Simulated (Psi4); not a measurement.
Input for Psi4:
```
memory 2 GB

molecule mol {
0 2
  P     0.003008   -0.000801    0.114347
  H    -0.022380    1.002212   -0.850635
  H    -0.022740   -0.990204   -0.864575
}

set basis aug-cc-pvtz
set reference uhf
set freeze_core true

energy('mp3')
print_variables()
```

### Question
Estimate the number of basis functions that Psi4 with MP3/aug-cc-pVTZ returns for this input.

### Answer
96

### Question
Predict the MP2 correlation energy from MP3/aug-cc-pVTZ.

### Answer
-0.1398 Eh

### Question
Predict the nuclear repulsion energy from MP3/aug-cc-pVTZ.

### Answer
11.6697 Eh

The MP2 correlation energy belongs to the state on which the SCF converged, which isn't shown to be the lowest. The number of basis functions and the nuclear repulsion energy don't depend on that state.
